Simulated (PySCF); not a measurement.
Si(H)2(OH)(OSiH3) (H6O2Si2), SMILES O([SiH3])[SiH2]O. Atoms are numbered in the order given.

```xyz
10

Si     1.1230     0.2084    -0.5779
O      1.9770    -0.0290     0.8421
O     -0.4457    -0.3649    -0.4769
Si    -1.8654    -0.0158     0.3464
H      1.7415    -0.5292    -1.7289
H      1.1198     1.6924    -0.7718
H      2.1814    -0.9561     1.0559
H     -1.9890     1.4659     0.5879
H     -1.8921    -0.7327     1.6686
H     -3.0182    -0.4853    -0.4920
```

Geometry optimised at PBE-D3(BJ)/def2-SVP. The values are those of a single conformer.

Computed with HF/def2-TZVP run with PySCF.

ESP charges are fitted to the potential on shells at 1.4 to 2.0 van der Waals radii. Atomic charges (e):

```tsv
atom	IAO	Löwdin	ESP fit	meta-Löwdin
Si1	1.39	0.17	0.78	1.25
O2	-0.85	-0.19	-0.71	-0.81
O3	-0.98	?	-0.46	-0.93
Si4	1.06	0.25	0.51	0.92
H5	-0.21	?	-0.15	-0.16
H6	-0.20	?	-0.10	-0.16
H7	0.37	?	0.44	0.35
H8	-0.19	-0.06	-0.10	-0.15
H9	-0.19	-0.06	-0.10	-0.15
H10	-0.18	-0.06	-0.10	-0.14
```

Question: Some entries are withheld; supply them. (Estimate from the structure and the level; the computed values follow.)

Answer: 
- O3, Löwdin: -0.11
- H5, Löwdin: -0.06
- H6, Löwdin: -0.06
- H7, Löwdin: 0.19

Question: Give the Mayer and Wiberg (Löwdin basis) orders of the bonds. (Estimate from the structure and the level; the computed values follow.)

Answer: 
| bond | Mayer | Wiberg |
|---|---|---|
| Si1–O2 | 1.08 | 1.61 |
| Si1–O3 | 1.03 | 1.51 |
| O3–Si4 | 1.01 | 1.51 |
| Si1–H5 | 0.97 | 0.95 |
| Si1–H6 | 0.97 | 0.94 |
| O2–H7 | 0.87 | 1.02 |
| Si4–H8 | 0.97 | 0.97 |
| Si4–H9 | 0.97 | 0.97 |
| Si4–H10 | 0.97 | 0.97 |
